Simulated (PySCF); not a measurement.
Ionisation energy of Fm⁵⁹⁺ by level of theory

Fm⁵⁹⁺ [Kr] 4d5 (6S) → Fm⁶⁰⁺ [Kr] 4d4 (5D), as a difference of total energies. Calculation: PySCF 2.14, in an even-tempered Gaussian basis (18 s from 8.9 bohr⁻², ratio 2.5; 14 p from 12 bohr⁻², ratio 2.5; 8 d from 12 bohr⁻², ratio 2.5; 4 f from 51 bohr⁻², ratio 2.7; 3 g from 76 bohr⁻², ratio 2.7); scalar relativity by spin-free X2C-1e. Correlated levels: outer shells: [Ar] 3d10 frozen; virtual orbitals above 40 to 60 times the deepest correlated orbital energy dropped. The calculations carry no spin-orbit coupling.

| method | ionisation energy (eV) |
| --- | --- |
| UHF | 3862.3 |
| LDA | 3861.3 |
| PBE | 3861.5 |
| PBE0 | 3862.2 |
| r2SCAN | 3863.1 |
| MP2 (outer shells) | 3862.2 |
| SCS-MP2 (outer shells) | 3862.0 |

Spin-orbit coupling is strong in these open shells (close to jj coupling). The scalar numbers leave it out and a first-order estimate fails, so it can dominate the gap to the real levels.

Breit and QED terms and the two-electron picture change are absent.

For comparison: 3810 ± 7 eV (theoretical estimate listed by NIST; NIST Atomic Spectra Database, ionization energies).
